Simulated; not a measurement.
Po V, 80 electrons, occupied as [Hg].

Calculated with a radial shooting solver on a logarithmic mesh with Libxc functionals: scalar-relativistic Kohn-Sham, PBEsol, spin-polarised, spherical densities, finite nucleus; Fermi nuclear charge, rms radius 5.5628 fm.

Energy parts (hartree):
part                       energy
total                 -22176.4557
kinetic                25222.1788
electron-nucleus      -55367.7530
Hartree                 8364.8359
exchange-correlation    -395.7173

Orbitals (lengths in bohr, moments of r in powers of bohr; <r^-3> diverges for s and p1/2):
orbital,occ.,eigenvalue (hartree),<r^-3>
1s,2,-3425.792,-
2s,2,-619.6117,-
2p,6,-529.0625,32550
3s,2,-151.5224,-
3p,6,-125.7297,7621
3d,10,-100.1488,911.1
4s,2,-36.37999,-
4p,6,-27.92553,1901
4d,10,-18.36718,202.4
4f,14,-7.87193,42.14
5s,2,-7.81047,-
5p,6,-5.39704,377.0
5d,10,-2.70153,28.21
6s,2,-1.98163,-

The highest occupied level is 6s at -53.923 eV. The density falls to 0.001 e/bohr^3 at r = 3.27 bohr. The electron density at the nucleus is 3.483e+06 e/bohr^3 (large components only). Summed over all electrons, <r^2> = 37.34 bohr^2, which gives a Langevin (diamagnetic) susceptibility term of -29.6 x 10^-6 cm^3/mol.

Timing: the run behind this needed 0.29 s (wall time) on one thread (processor not recorded).
